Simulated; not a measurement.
Results of a calculation; reference values are marked as such.
Ionisation ladder of lawrencium, from Lr66+ to Lr87+. Each ion is in the ground configuration listed by NIST, and IE = E(next ion) - E(this ion). Level of theory: scalar-relativistic Kohn-Sham, PBE, spin-polarised, spherical densities, finite nucleus; open shells are filled with parallel spins first (spin-orbit coupling, left out, can overturn this in heavy ions); Fermi nuclear charge, rms radius 5.95 fm (estimated from 0.836 A^(1/3) + 0.57 fm) (a radial shooting solver on a logarithmic mesh with Libxc functionals).

species,configuration,E (hartree),"IE, Delta-SCF (eV)",-e(HOMO) (eV),HOMO,<r> HOMO (bohr),"IE, NIST (eV)",kind,error (eV)
Lr66+,[Kr] 4d1,-33714.3831,4576.1,4535.7,4d up,0.259,4630,theory,-53.9
Lr67+,[Kr],-33546.2151,5133.4,5095.1,4p,0.260,4990,theory,+143.4
Lr68+,[Ar] 3d10 4s2 4p5,-33357.5661,5218.9,5180.9,4p down,0.259,5070,theory,+148.9
Lr69+,[Ar] 3d10 4s2 4p4,-33165.7755,5303.4,5265.8,4p down,0.258,5160,theory,+143.4
Lr70+,[Ar] 3d10 4s2 4p3,-32970.8793,5412.5,5373.3,4p up,0.257,5250,theory,+162.5
Lr71+,[Ar] 3d10 4s2 4p2,-32771.9736,5499.4,5460.5,4p up,0.256,5920,theory,-420.6
Lr72+,[Ar] 3d10 4s2 4p1,-32569.8747,5585.3,5546.8,4p up,0.255,6030,theory,-444.7
Lr73+,[Ar] 3d10 4s2,-32364.6204,6321.9,6280.5,4s,0.240,6290,theory,+31.9
Lr74+,[Ar] 3d10 4s1,-32132.2939,6422.9,6381.1,4s up,0.239,6390,theory,+32.9
Lr75+,[Ar] 3d10,-31896.2553,10061.6,9971.4,3d,0.116,9920,theory,+141.6
Lr76+,[Ar] 3d9,-31526.4986,10257.5,10166.9,3d down,0.115,10110,theory,+147.5
Lr77+,[Ar] 3d8,-31149.5414,10454.2,10363.2,3d down,0.115,10310,theory,+144.2
Lr78+,[Ar] 3d7,-30765.3550,10651.5,10560.2,3d down,0.114,10520,theory,+131.5
Lr79+,[Ar] 3d6,-30373.9179,10849.1,10757.7,3d down,0.114,10720,theory,+129.1
Lr80+,[Ar] 3d5,-29975.2197,11103.6,11009.0,3d up,0.113,10920,theory,+183.6
Lr81+,[Ar] 3d4,-29567.1702,11307.8,11212.8,3d up,0.112,11470,theory,-162.2
Lr82+,[Ar] 3d3,-29151.6161,11512.8,11417.4,3d up,0.112,11680,theory,-167.2
Lr83+,[Ar] 3d2,-28728.5300,11718.3,11622.6,3d up,0.111,11910,theory,-191.7
Lr84+,[Ar] 3d1,-28297.8922,11924.0,11828.2,3d up,0.111,12120,theory,-196.0
Lr85+,[Ar],-27859.6939,13169.5,13088.6,3p,0.123,12710,theory,+459.5
Lr86+,[Ne] 3s2 3p5,-27375.7249,13352.6,13272.1,3p down,0.122,12890,theory,+462.6
Lr87+,[Ne] 3s2 3p4,-26885.0277,13532.3,13453.4,3p down,0.122,13090,theory,+442.3

Reference values: NIST Atomic Spectra Database (exp. = measured, semi-emp. = semi-empirical, theory = theoretical value adopted there). The ionisation energy per charge of the ion left behind rises most, in proportion, at Lr75+ ([Ar] 3d10), from 85.639 to 132.39 eV. Open shells are spherical and high-spin; term and fine-structure splittings are not resolved. Spin-orbit splitting is averaged out at the scalar-relativistic level.

Timing: 23 timed runs behind this needed 0.12 to 0.21 s of wall time each (median 0.15 s), on one thread (processor not recorded).
